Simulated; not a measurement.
Complexes of Ti with 0 d electrons: gap (eV) at several levels, gas phase, relaxed structures. Names give formal oxidation states. A dash marks a value that wasn't run or was left out as unsound. The structures are stationary points that may keep the symmetry of their start. Remarks come from the PBE and PBE0 runs and from stability tests at other levels; not every state was tested.

```csv
species,state,geometry,PBE-D4/def2-SVP,PBE-D4/def2-TZVP,r2SCAN-D4/def2-TZVP,B3LYP-D4/6-31G,PBE0-D4/def2-SVP,PBE0-D4/def2-TZVP,remarks
(OMe)2Ti(OSiH2)2O (C2H10O5Si2Ti),singlet,PBE-D4/def2-SVP,4.25,4.30,4.72,–,6.64,6.75,–
Ti(NH2)F3 (TiNF3H2),singlet,PBE0-D4/def2-SVP,3.64,3.71,4.11,5.49,6.10,6.22,–
Ti(C5H4Me)Br3 (C6H7Br3Ti),singlet,r2SCAN-D4/def2-SVP,2.54,2.58,2.83,–,4.42,4.49,–
TiF2Cl2 (TiCl2F2),singlet,B3LYP-D4/def2-SVP,3.94,4.01,4.38,5.53,6.06,6.24,–
Ti(C5H4CCH)Cl3 (C7H5Cl3Ti),singlet,PBE0-D4/def2-SVP,2.63,2.63,2.85,3.99,4.48,4.51,–
Ti(C5H4vinyl)Cl3 (C7H7Cl3Ti),singlet,PBE-D4/def2-SVP,2.45,2.44,2.64,3.76,4.25,4.26,restricted SCF unstable in HF
Ti(OH)(NMe2)3 (C6H19N3OTi),singlet,PBE-D4/def2-SVP,3.16,3.14,3.45,4.85,5.29,5.30,–
```

Problem. Estimate the rows for Ti(NCS)(NMe2)3 (C7H18N4STi) (singlet, PBE-D4/def2-SVP geometry); Ti(C5H4F)Cl3 (C5H4Cl3FTi) (singlet, PBE-D4/def2-SVP geometry); Ti(NMe2)4 (C8H24N4Ti) (singlet, r2SCAN-D4/def2-SVP geometry).

Solution. 
```tsv
species	state	geometry	PBE-D4/def2-SVP	PBE-D4/def2-TZVP	r2SCAN-D4/def2-TZVP	B3LYP-D4/6-31G	PBE0-D4/def2-SVP	PBE0-D4/def2-TZVP
Ti(NCS)(NMe2)3 (C7H18N4STi)	singlet	PBE-D4/def2-SVP	3.16	3.16	3.45	–	5.12	5.14
Ti(C5H4F)Cl3 (C5H4Cl3FTi)	singlet	PBE-D4/def2-SVP	2.76	2.78	3.04	4.27	4.73	4.79
Ti(NMe2)4 (C8H24N4Ti)	singlet	r2SCAN-D4/def2-SVP	3.09	3.09	3.42	4.85	5.28	5.29
```

Over the 7 species that have every level, the mean is 3.10 at PBE-D4/def2-SVP, 3.11 at PBE-D4/def2-TZVP, 3.41 at r2SCAN-D4/def2-TZVP, 4.68 at B3LYP-D4/6-31G, 5.17 at PBE0-D4/def2-SVP, 5.23 at PBE0-D4/def2-TZVP. Orbital gaps grow with the share of exact exchange and aren't one observable across functionals.

Run times: 123 timed runs behind this (inputs of 5 to 37 atoms) needed 0.85 s to 5.2 min of wall time each (median 8 s), on 2 to 4 threads of various AMD EPYC and Arm Neoverse processors, plus one NVIDIA H100 GPU for 59 of the runs. Among them: B3LYP-D4/6-31G single point (7 runs, 5 to 37 atoms), 1.1 to 6.5 s each on 2 to 4 threads, plus one NVIDIA H100 GPU for 2 of the runs; r2SCAN-D4/def2-SVP relaxation (2 runs, 17 to 37 atoms), 31 to 43 s each on one NVIDIA H100 GPU, with 2 threads. This isn't a like-for-like benchmark. The hosts and some GPUs were shared with other jobs. The program was a development build.
